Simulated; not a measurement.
**Nudged elastic band run: C₂H₄OSe**

The input (input.yaml):

```yaml
crystal:
  periodic: [false, false, false]
  atoms:
    - { symbol: C, position_ang: [0.460794, 0.740987, 0.033615] }
    - { symbol: C, position_ang: [0.078417, -0.536902, -0.682159] }
    - { symbol: O, position_ang: [0.498509, -0.883986, -1.758432] }
    - { symbol: Se, position_ang: [-1.221562, -1.709154, 0.257051] }
    - { symbol: H, position_ang: [1.190313, 1.292796, -0.589089] }
    - { symbol: H, position_ang: [-0.436308, 1.368533, 0.207557] }
    - { symbol: H, position_ang: [0.906091, 0.511963, 1.022571] }
    - { symbol: H, position_ang: [-1.384055, -0.841237, 1.452983] }
basis:
  gaussian: { orbitals: def2-SVP }
hamiltonian:
  xc: pbe
neb:
  order_check: false
  images: 9
  f_tol: 0.05
  max_iterations: 60
  final_atoms:
    - { symbol: C, position_ang: [0.58850287, 0.92143224, 0.02250276] }
    - { symbol: C, position_ang: [-0.17693392, -0.32389425, -0.37435694] }
    - { symbol: O, position_ang: [-0.35760803, -0.68462355, -1.51181936] }
    - { symbol: Se, position_ang: [-0.8591059, -1.32158018, 1.1946135] }
    - { symbol: H, position_ang: [1.62831113, 0.83068387, -0.35340557] }
    - { symbol: H, position_ang: [0.13170062, 1.79489415, -0.48579318] }
    - { symbol: H, position_ang: [0.60626662, 1.09418709, 1.11477131] }
    - { symbol: H, position_ang: [-1.4689344, -2.36809937, 0.33758449] }
  initial_path:
    images:
      - { positions_ang: [[0.460794, 0.740987, 0.033615], [0.078417, -0.536902, -0.682159], [0.498509, -0.883986, -1.758432], [-1.221562, -1.709154, 0.257051], [1.190313, 1.292796, -0.589089], [-0.436308, 1.368533, 0.207557], [0.906091, 0.511963, 1.022571], [-1.384055, -0.841237, 1.452983]] }
      - { positions_ang: [[0.45571541, 0.73579522, 0.03093323], [0.04393359, -0.52669207, -0.67934902], [0.41732542, -0.83374491, -1.77983764], [-1.17118123, -1.73160415, 0.26294041], [1.24916, 1.19942797, -0.48537882], [-0.36607826, 1.42713035, 0.07854078], [0.75015453, 0.55541631, 1.03839694], [-1.28683046, -0.88272873, 1.47785111]] }
      - { positions_ang: [[0.45063681, 0.73060345, 0.02825146], [0.00945019, -0.51648214, -0.67653904], [0.33614184, -0.78350382, -1.80124327], [-1.12080045, -1.7540543, 0.26882983], [1.308007, 1.10605995, -0.38166864], [-0.29584852, 1.4857277, -0.05047545], [0.59421806, 0.59886962, 1.05422289], [-1.18960592, -0.92422045, 1.50271921]] }
      - { positions_ang: [[0.44555822, 0.72541167, 0.02556969], [-0.02503322, -0.50627221, -0.67372905], [0.25495826, -0.73326273, -1.82264891], [-1.07041968, -1.77650445, 0.27471924], [1.36685401, 1.01269192, -0.27795846], [-0.22561877, 1.54432505, -0.17949167], [0.43828158, 0.64232293, 1.07004883], [-1.09238139, -0.96571218, 1.52758732]] }
      - { positions_ang: [[0.44047962, 0.72021989, 0.02288793], [-0.05951663, -0.49606228, -0.67091907], [0.17377468, -0.68302164, -1.84405454], [-1.02003891, -1.79895459, 0.28060866], [1.42570101, 0.91932389, -0.17424828], [-0.15538903, 1.6029224, -0.30850789], [0.28234511, 0.68577624, 1.08587477], [-0.99515685, -1.00720391, 1.55245543]] }
      - { positions_ang: [[0.43540103, 0.71502811, 0.02020616], [-0.09400003, -0.48585235, -0.66810909], [0.09259109, -0.63278055, -1.86546018], [-0.96965813, -1.82140474, 0.28649807], [1.48454801, 0.82595587, -0.0705381], [-0.08515929, 1.66151975, -0.43752412], [0.12640864, 0.72922955, 1.10170072], [-0.89793231, -1.04869563, 1.57732353]] }
      - { positions_ang: [[0.46602139, 0.75630894, 0.02066548], [-0.11058681, -0.45346073, -0.60935866], [0.00255127, -0.64314915, -1.79473202], [-0.94754769, -1.72143983, 0.46812116], [1.51330063, 0.82690147, -0.12711159], [-0.04178731, 1.68819463, -0.44717793], [0.22238024, 0.80222106, 1.10431484], [-1.01213273, -1.31257638, 1.32937572]] }
      - { positions_ang: [[0.49664176, 0.79758976, 0.0211248], [-0.12717359, -0.42106911, -0.55060823], [-0.08748856, -0.65351775, -1.72400385], [-0.92543724, -1.62147492, 0.64974424], [1.54205326, 0.82784707, -0.18368509], [0.00158468, 1.71486951, -0.45683174], [0.31835183, 0.87521257, 1.10692895], [-1.12633314, -1.57645713, 1.08142792]] }
      - { positions_ang: [[0.52726213, 0.83887059, 0.02158412], [-0.14376037, -0.38867749, -0.4918578], [-0.17752838, -0.66388635, -1.65327569], [-0.9033268, -1.52151001, 0.83136733], [1.57080588, 0.82879267, -0.24025858], [0.04495666, 1.74154439, -0.46648555], [0.41432343, 0.94820407, 1.10954307], [-1.24053356, -1.84033787, 0.83348011]] }
      - { positions_ang: [[0.5578825, 0.88015141, 0.02204344], [-0.16034714, -0.35628587, -0.43310737], [-0.2675682, -0.67425495, -1.58254753], [-0.88121635, -1.42154509, 1.01299041], [1.59955851, 0.82973827, -0.29683207], [0.08832864, 1.76821927, -0.47613937], [0.51029503, 1.02119558, 1.11215719], [-1.35473398, -2.10421862, 0.5855323]] }
      - { positions_ang: [[0.58850287, 0.92143224, 0.02250276], [-0.17693392, -0.32389425, -0.37435694], [-0.35760803, -0.68462355, -1.51181936], [-0.8591059, -1.32158018, 1.1946135], [1.62831113, 0.83068387, -0.35340557], [0.13170062, 1.79489415, -0.48579318], [0.60626662, 1.09418709, 1.11477131], [-1.4689344, -2.36809937, 0.33758449]] }
```

Run as:

```bash
$ dft run input.yaml --threads 2 --pin off --max-ram 3072MiB --backend cpu --events-out ev --progress --plain --runs-dir out
```

Output, in part (warnings, iteration lines, the closing report on the highest movable image, with atoms numbered from 0):

```
NEB end point (image 0): max|allowed force component| = 4.861e-3 eV/Å (the criterion of neb.relax_end_points is 1.000e-2)
NEB end point (image 10): max|allowed force component| = 3.104e-3 eV/Å (the criterion of neb.relax_end_points is 1.000e-2)
NEB iter   1: max|band force component| = 3.933e2 eV/Å  barrier→ = 106.1234 eV  barrier← = 106.1796 eV  Δτ_max = 0.1920 Å  (314 SCF iters)
NEB iter   2: max|band force component| = 2.397e2 eV/Å  barrier→ = 68.6835 eV  barrier← = 68.7397 eV  Δτ_max = 0.1992 Å  (294 SCF iters)
NEB iter   3: max|band force component| = 1.104e2 eV/Å  barrier→ = 36.7481 eV  barrier← = 36.8043 eV  Δτ_max = 0.1961 Å  (299 SCF iters)
NEB iter   4: max|band force component| = 4.972e1 eV/Å  barrier→ = 18.3596 eV  barrier← = 18.4158 eV  Δτ_max = 0.1882 Å  (309 SCF iters)
NEB iter   5: max|band force component| = 3.024e1 eV/Å  barrier→ = 8.7880 eV  barrier← = 8.8442 eV  Δτ_max = 0.1955 Å  (301 SCF iters)
NEB iter   6: max|band force component| = 1.844e1 eV/Å  barrier→ = 4.0701 eV  barrier← = 4.1263 eV  Δτ_max = 0.1958 Å  (300 SCF iters)
NEB iter   7: max|band force component| = 8.660e0 eV/Å  barrier→ = 1.7331 eV  barrier← = 1.7893 eV  Δτ_max = 0.1907 Å  (297 SCF iters)
NEB iter   8: max|band force component| = 4.186e0 eV/Å  barrier→ = 1.1261 eV  barrier← = 1.1823 eV  Δτ_max = 0.2000 Å  (280 SCF iters)
NEB iter   9: max|band force component| = 1.925e0 eV/Å  barrier→ = 0.6513 eV  barrier← = 0.7075 eV  Δτ_max = 0.2000 Å  (285 SCF iters)
NEB iter  10: max|band force component| = 1.473e0 eV/Å  barrier→ = 0.4416 eV  barrier← = 0.4978 eV  Δτ_max = 0.2000 Å  (274 SCF iters)
NEB iter  11: max|band force component| = 7.338e0 eV/Å  barrier→ = 1.2913 eV  barrier← = 1.3476 eV  Δτ_max = 0.0990 Å  (279 SCF iters)
NEB iter  12: max|band force component| = 9.111e-1 eV/Å  barrier→ = 0.4447 eV  barrier← = 0.5009 eV  Δτ_max = 0.1208 Å  (274 SCF iters)
NEB iter  13: max|band force component| = 3.491e-1 eV/Å  barrier→ = 0.3375 eV  barrier← = 0.3937 eV  CI = image 6  Δτ_max = 0.1953 Å  (264 SCF iters)
NEB iter  14: max|band force component| = 3.935e-1 eV/Å  barrier→ = 0.3482 eV  barrier← = 0.4044 eV  CI = image 6  Δτ_max = 0.0734 Å  (277 SCF iters)
NEB iter  15: max|band force component| = 1.821e-1 eV/Å  barrier→ = 0.3432 eV  barrier← = 0.3994 eV  CI = image 6  Δτ_max = 0.0776 Å  (271 SCF iters)
NEB iter  16: max|band force component| = 1.844e-1 eV/Å  barrier→ = 0.3336 eV  barrier← = 0.3898 eV  CI = image 6  Δτ_max = 0.0389 Å  (260 SCF iters)
NEB iter  17: max|band force component| = 1.877e-1 eV/Å  barrier→ = 0.3281 eV  barrier← = 0.3843 eV  CI = image 6  Δτ_max = 0.0389 Å  (257 SCF iters)
NEB iter  18: max|band force component| = 1.236e-1 eV/Å  barrier→ = 0.3229 eV  barrier← = 0.3791 eV  CI = image 6  Δτ_max = 0.0389 Å  (267 SCF iters)
NEB iter  19: max|band force component| = 1.289e-1 eV/Å  barrier→ = 0.3179 eV  barrier← = 0.3741 eV  CI = image 6  Δτ_max = 0.0389 Å  (276 SCF iters)
NEB iter  20: max|band force component| = 1.251e-1 eV/Å  barrier→ = 0.3134 eV  barrier← = 0.3696 eV  CI = image 6  Δτ_max = 0.0389 Å  (269 SCF iters)
NEB iter  21: max|band force component| = 1.673e-1 eV/Å  barrier→ = 0.3090 eV  barrier← = 0.3652 eV  CI = image 6  Δτ_max = 0.0194 Å  (266 SCF iters)
NEB iter  22: max|band force component| = 1.131e-1 eV/Å  barrier→ = 0.3074 eV  barrier← = 0.3636 eV  CI = image 6  Δτ_max = 0.0389 Å  (261 SCF iters)
NEB iter  23: max|band force component| = 2.353e-1 eV/Å  barrier→ = 0.3039 eV  barrier← = 0.3601 eV  CI = image 6  Δτ_max = 0.0194 Å  (276 SCF iters)
NEB iter  24: max|band force component| = 9.699e-2 eV/Å  barrier→ = 0.3024 eV  barrier← = 0.3587 eV  CI = image 6  Δτ_max = 0.0389 Å  (271 SCF iters)
NEB iter  25: max|band force component| = 8.971e-2 eV/Å  barrier→ = 0.3000 eV  barrier← = 0.3562 eV  CI = image 6  Δτ_max = 0.0778 Å  (271 SCF iters)
NEB iter  26: max|band force component| = 6.638e-2 eV/Å  barrier→ = 0.2983 eV  barrier← = 0.3545 eV  CI = image 6  Δτ_max = 0.0776 Å  (273 SCF iters)
NEB iter  27: max|band force component| = 5.215e-2 eV/Å  barrier→ = 0.2976 eV  barrier← = 0.3538 eV  CI = image 6  Δτ_max = 0.0669 Å  (275 SCF iters)
NEB iter  28: max|band force component| = 4.021e-2 eV/Å  barrier→ = 0.2972 eV  barrier← = 0.3534 eV  CI = image 6  Δτ_max = 0.0000 Å  (539 SCF iters)
Total energy: -69509.77921667 eV, -2554.4372707921 hartree
Atom 0 at     0.484395     0.859509    -0.029641 Å, force     0.017346    -0.015730    -0.005902 eV/Å
Atom 1 at    -0.178748    -0.357116    -0.615836 Å, force     0.004720    -0.004134     0.003785 eV/Å
Atom 2 at    -0.675699    -0.440442    -1.702207 Å, force    -0.003711     0.005719     0.001218 eV/Å
Atom 3 at    -0.117486    -1.993726     0.648596 Å, force    -0.003847     0.000473    -0.001465 eV/Å
Atom 4 at     1.552683     0.626209     0.160985 Å, force    -0.006816     0.005689     0.000761 eV/Å
Atom 5 at     0.393404     1.720044    -0.720717 Å, force    -0.002368     0.002580     0.000983 eV/Å
Atom 6 at     0.042457     1.091723     0.959616 Å, force    -0.008295     0.006237     0.000162 eV/Å
Atom 7 at    -1.408807    -1.563201     1.243301 Å, force     0.002971    -0.000834     0.000458 eV/Å
Dipole moment:     0.126409     0.409164     0.282282 e Å
```

The run converged. Beside the main top the profile has a ripple of under 15 meV (maxima at images 2, 6), which may be a very shallow well or noise. A vibrational analysis at the climbing image gives one clearly imaginary mode, 295i cm⁻¹: a first-order saddle point.

Final band (atoms are numbered from 1 in the order of the input):

```json
{"image": "0", "path coordinate (Å)": "0.00", "energy (eV)": "0.000", "dihedral O3–C2–Se4–H8 (°)": "-180"}
{"image": "1", "path coordinate (Å)": "0.64", "energy (eV)": "0.011", "dihedral O3–C2–Se4–H8 (°)": "179"}
{"image": "2", "path coordinate (Å)": "1.28", "energy (eV)": "0.029", "dihedral O3–C2–Se4–H8 (°)": "179"}
{"image": "3", "path coordinate (Å)": "1.93", "energy (eV)": "0.029", "dihedral O3–C2–Se4–H8 (°)": "-179"}
{"image": "4", "path coordinate (Å)": "2.57", "energy (eV)": "0.021", "dihedral O3–C2–Se4–H8 (°)": "-169"}
{"image": "5", "path coordinate (Å)": "3.21", "energy (eV)": "0.181", "dihedral O3–C2–Se4–H8 (°)": "-131"}
{"image": "6", "path coordinate (Å)": "3.85", "energy (eV)": "0.297", "dihedral O3–C2–Se4–H8 (°)": "-92"}
{"image": "7", "path coordinate (Å)": "4.57", "energy (eV)": "0.160", "dihedral O3–C2–Se4–H8 (°)": "-50"}
{"image": "8", "path coordinate (Å)": "5.30", "energy (eV)": "-0.038", "dihedral O3–C2–Se4–H8 (°)": "-12"}
{"image": "9", "path coordinate (Å)": "6.02", "energy (eV)": "-0.058", "dihedral O3–C2–Se4–H8 (°)": "2"}
{"image": "10", "path coordinate (Å)": "6.74", "energy (eV)": "-0.056", "dihedral O3–C2–Se4–H8 (°)": "0"}
```

Run time: 4.9 min on 2 threads of Intel(R) Xeon(R) Platinum 8488C (Sapphire Rapids), on a shared host, peak memory 0.15 GiB.
